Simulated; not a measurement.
Species: Bk81+. Configuration: [Ne] 3s2 3p4 (the NIST ground configuration). All-electron calculation, scalar-relativistic Kohn-Sham, PBEsol, spin-polarised, spherical densities, finite nucleus; open shells are filled with parallel spins first (spin-orbit coupling, left out, can overturn this in heavy ions); Fermi nuclear charge, rms radius 5.82 fm (estimated from 0.836 A^(1/3) + 0.57 fm). Program: a radial shooting solver on a logarithmic mesh with Libxc functionals.

Normalised radial functions P(r) = r R(r), r in bohr:

r         2p down    3s up  3s down
0.001088   0.0557   0.7440   0.7438
0.001351   0.0783   0.8389   0.8387
0.001676   0.1099   0.9375   0.9372
0.002081   0.1540   1.0357   1.0354
0.002562   0.2127   1.1243   1.1240
0.003179   0.2966   1.2015   1.2011
0.003946   0.4117   1.2516   1.2512
0.004858   0.5614   1.2594   1.2590
0.006029   0.7685   1.2066   1.2062
0.007483   1.0407   1.0697   1.0693
0.009213   1.3751   0.8383   0.8379
0.01143    1.8043   0.4794   0.4791
0.01419    2.3135  -0.0009  -0.0011
0.01761    2.8808  -0.5751  -0.5752
0.02169    3.4369  -1.1524  -1.1523
0.02691    3.9466  -1.6609  -1.6605
0.0334     4.2807  -1.9133  -1.9127
0.04113    4.3300  -1.7507  -1.7498
0.05104    4.0213  -1.0505  -1.0493
0.06335    3.3519   0.1457   0.1471
0.07799    2.4794   1.5100   1.5112
0.0968     1.5422   2.6937   2.6935
0.1201     0.7829   3.1836   3.1823
0.1491     0.3089   2.8171   2.8163
0.1836     0.0939   1.9235   1.9244
0.2278     0.0187   0.9588   0.9609
0.2828     0.0023   0.3352   0.3367
0.3482     0.0002   0.0815   0.0821
0.4321     0.0000   0.0113   0.0114

2p down: eigenvalue -27993 eV, 0 radial nodes, <r> = 0.0494 bohr, 90 % of the charge inside 0.0808 bohr. 3s up: eigenvalue -12991.6 eV, 2 radial nodes at r = 0.0142, 0.0619 bohr, <r> = 0.129 bohr, 90 % of the charge inside 0.188 bohr. 3s down: eigenvalue -12962.0 eV, 2 radial nodes at r = 0.0142, 0.0619 bohr, <r> = 0.129 bohr, 90 % of the charge inside 0.188 bohr.

Time and hardware: the calculation behind this took 0.13 s of wall time on one thread (processor not recorded).
